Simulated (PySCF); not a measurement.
Geometry:
```
atom   x (Å)   y (Å)   z (Å)
 Al1   0.127  -0.098   0.093
  C2  -0.361  -0.657   1.893
  H3  -0.445  -1.755   1.952
  H4  -1.324  -0.232   2.214
  H5   0.403  -0.361   2.632
  C6   1.767  -0.525  -0.866
  H7   1.773  -0.124  -1.891
  H8   1.913  -1.616  -0.929
  H9   2.650  -0.120  -0.342
 B10  -1.344   1.120  -0.970
 H11  -2.381   1.420  -0.425
 H12  -1.123   1.496  -2.098
 H13  -1.284  -0.162  -0.985
 H14  -0.391   1.568  -0.235
```

Geometry: PBE0-D3(BJ)/def2-SVP; GIAO absolute shieldings from PySCF 2.14.0 with density-fitted response routines, gas phase, non-relativistic, averaged over equivalent atoms.

At PBE/pcSseg-1 (pcSseg-2 on Al) (144 basis functions, 15 s wall time on 1 thread of an Arm Neoverse V1, shared host):
| atoms | σ (ppm) |
| --- | --- |
| Al1 | 306.4 |
| C2/C6 | 190.6 |
| H11/H12 | 28.59 |
| H13/H14 | 31.33 |
| H3/H4/H5/H7/H8/H9 | 31.40 |
| B10 | 121.4 |

Question: Estimate the result of repeating the calculation with PBE0/pcSseg-1 (pcSseg-2 on Al).

Answer: 
```tsv
atoms	σ at PBE0/pcSseg-1 (pcSseg-2 on Al)	change
Al1	326.1	+19.7
C2/C6	195.1	+4.5
H11/H12	28.76	+0.17
H13/H14	31.55	+0.22
H3/H4/H5/H7/H8/H9	31.47	+0.07
B10	126.0	+4.6
```

The largest change is at Al1 (aluminium bonded to 2 C, B, 2 H). Cost: 144 basis functions, 16 s wall time on 1 thread of an Arm Neoverse V1, shared host.
